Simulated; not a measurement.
All-electron atom: neutral copernicium in [Rn] 5f14 6d10 7s2 (a chosen configuration; the ground configuration is not known). All-electron calculation, scalar-relativistic Kohn-Sham, TASK exchange with Perdew-Wang LDA correlation, spin-polarised, spherical densities, finite nucleus; meta-GGA in the generalised Kohn-Sham scheme; Fermi nuclear charge, rms radius 6.07 fm (estimated from 0.836 A^(1/3) + 0.57 fm). Program: a radial shooting solver on a logarithmic mesh with Libxc functionals.

Normalised radial functions P(r) = r R(r), r in bohr:

```
   r/bohr * 6p, o 7s, + 6d (the largest magnitude, 1.06, reaches the edge; | marks zero, & curves that meet)
 0.001317                             & o
   0.0018                             & o
 0.002458                             +*o
 0.003359                             +*o
 0.004552                             +*o
 0.006219                             +o*
 0.008496                             +o *
  0.01151                             &   *
  0.01573                           o |+    *
  0.02149                           o |+    *
  0.02912                           o | +  *
  0.03979                            o| * +
  0.05436                          *  | o  +
  0.07426                     *       |   o+
   0.1006                      *      | o+
   0.1375                          &  | *
   0.1878                      + o    |          *
   0.2546                        +    o     *
   0.3478                   *         |    + o
   0.4751              *              | o        +
   0.6439                     o       |   &
   0.8797                  +  o       |                        *
    1.202        +                    |   o                      *
    1.642        +                    |               *o
    2.225               +             |     *            o
     3.04                     +       |*           o
    4.153                          +  *     o
    5.628                            +* o
    7.689                             &
```

6p: eigenvalue -63.940 eV, 4 radial nodes at r = 0.0453, 0.128, 0.287, 0.616 bohr, <r> = 1.17 bohr, 90 % of the charge inside 1.68 bohr. 7s: eigenvalue -10.301 eV, 6 radial nodes at r = 0.0101, 0.0446, 0.116, 0.251, 0.510, 1.10 bohr, <r> = 2.38 bohr, 90 % of the charge inside 3.47 bohr. 6d: eigenvalue -8.506 eV, 3 radial nodes at r = 0.118, 0.302, 0.709 bohr, <r> = 1.73 bohr, 90 % of the charge inside 2.65 bohr.

Run time: the run behind this needed 0.27 s of wall time on one thread (processor not recorded).
